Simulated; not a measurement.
PBE against B3LYP (VWN5) for InI2, multiplicity 2. Each level is taken at its own relaxed geometries (where no basis is named, def2-TZVP with def2 ECPs; DFT functionals carry a dispersion term only where D3 is named).

The structure compared is the lowest at B3LYP (VWN5) among those that both levels reach and that pass the checks made (modes over 15 cm⁻¹, clear bonding, no singlet with degenerate open orbitals and, where defined, T1 under 0.022 for singlets or 0.03 for open shells and <S²> within 0.1 of the pure value). Its geometry at B3LYP (VWN5):

```xyz
3

In     0.7271     0.3758     0.2336
I     -0.7837     1.6218    -1.7210
I      0.0567    -1.9977     1.4874
```
Charge 0, spin multiplicity 2.

```csv
quantity,PBE,B3LYP (VWN5),PBE − B3LYP (VWN5)
mean I–In bond (Å),2.756,2.767,-0.011
highest mode (cm⁻¹),187,184,+3
harmonic zero-point energy (kcal/mol),0.52,0.52,0.00
```

The ab initio and DFT runs are unrestricted. Only some starts were tried; other isomers or loose complexes may lie lower. Modes are matched by rank, not by symmetry. 

B3LYP (VWN5) is itself an approximate functional, so these are differences between two approximations. Differences are taken before rounding.
Like structures have the same bonds, angles within 12° and torsions within 30°; open shells and d-metal species must also agree within 0.045 Å and 12 % in the top mode, and such a diatomic may not be both longer by over 0.015 Å and stiffer by over 3 % at one level, to screen out the grossest mismatches of electronic state.
Spin–orbit coupling is left out, which matters for heavy atoms.
Bonds are judged by distance (1.2 times the sum of covalent radii, 1.32 for bridging hydrogen, 1.5 where pieces are held stiffly; atoms across a flat four-ring of two O, N, S or halogen bridges, and doubly bridged s-block atoms, are not joined).
